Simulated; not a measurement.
Results of a calculation; reference values are marked as such.
Species: B I. Configuration: [He] 2s2 2p1. Code: a radial shooting solver on a logarithmic mesh with Libxc functionals. Model: Dirac Kohn-Sham, PBEsol, spin-unpolarised, spherical densities, point nucleus; open shells are shared between the two j in proportion to 2j + 1.

Normalised radial functions P(r) = r R(r) (large component), r in bohr:

```
   r/bohr * 2s1/2, o 2p3/2 (the largest magnitude, 0.728, reaches the edge; | marks zero, & curves that meet)
   0.0111                             o *
  0.01541                             o *
  0.02122                             o  *
  0.02922                             o   *
  0.04056                             o     *
  0.05586                             o      *
  0.07692                             |o       *
   0.1068                             |o        *
   0.1471                             | o        *
   0.2025                             |  o       *
   0.2811                             |    o   *
   0.3871                             |   *   o
   0.5331                         *   |           o
   0.7401                *            |               o
    1.019       *                     |                   o
    1.404  *                          |                      o
    1.948    *                        |                     o
    2.683           *                 |                  o
    3.695                    *        |            o
     5.13                          *  |      o
    7.064                            *|  o
```

2s1/2: eigenvalue -9.361 eV, 1 radial node at r = 0.462 bohr, <r> = 1.96 bohr, 90 % of the charge inside 3.12 bohr. 2p3/2: eigenvalue -3.554 eV, 0 radial nodes, <r> = 2.30 bohr, 90 % of the charge inside 3.96 bohr.

The run behind this took 0.09 s of wall time on one thread (processor not recorded).
